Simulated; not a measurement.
Pa I, configuration [Rn] 5f1 6d1 7s2 7p1 (not the ground configuration). Calculated with a radial shooting solver on a logarithmic mesh with Libxc functionals: Dirac Kohn-Sham, PBE, spin-unpolarised, spherical densities, finite nucleus; open shells are shared between the two j in proportion to 2j + 1; Fermi nuclear charge, rms radius 5.6995 fm.

Unscreened Slater integrals over Kohn-Sham orbitals (hartree). Large and small components are both included.

| integral | value |
|---|---|
| F0(7p3/2,7p3/2) | 0.16111 |
| F2(7p3/2,7p3/2) | 0.087094 |
| F0(7p3/2,7p1/2) | 0.17205 |
| G2(7p3/2,7p1/2) | 0.088719 |
| F0(7p3/2,6d5/2) | 0.19508 |
| F2(7p3/2,6d5/2) | 0.071655 |
| G1(7p3/2,6d5/2) | 0.043958 |
| G3(7p3/2,6d5/2) | 0.032404 |
| F0(7p3/2,6d3/2) | 0.19656 |
| F2(7p3/2,6d3/2) | 0.068723 |
| G1(7p3/2,6d3/2) | 0.037559 |
| G3(7p3/2,6d3/2) | 0.028578 |
| F0(7p1/2,7p1/2) | 0.18641 |
| F0(7p1/2,6d5/2) | 0.21965 |
| G3(7p1/2,6d5/2) | 0.050412 |
| F0(7p1/2,6d3/2) | 0.22184 |
| G1(7p1/2,6d3/2) | 0.064676 |
| F0(6d5/2,6d5/2) | 0.30684 |
| F2(6d5/2,6d5/2) | 0.15986 |
| F4(6d5/2,6d5/2) | 0.10559 |
| F0(6d5/2,6d3/2) | 0.31432 |
| F2(6d5/2,6d3/2) | 0.16373 |
| G2(6d5/2,6d3/2) | 0.16337 |
| G4(6d5/2,6d3/2) | 0.10805 |
| F0(6d3/2,6d3/2) | 0.32245 |
| F2(6d3/2,6d3/2) | 0.16852 |

The run behind this needed 0.2 s on one thread (processor not recorded).
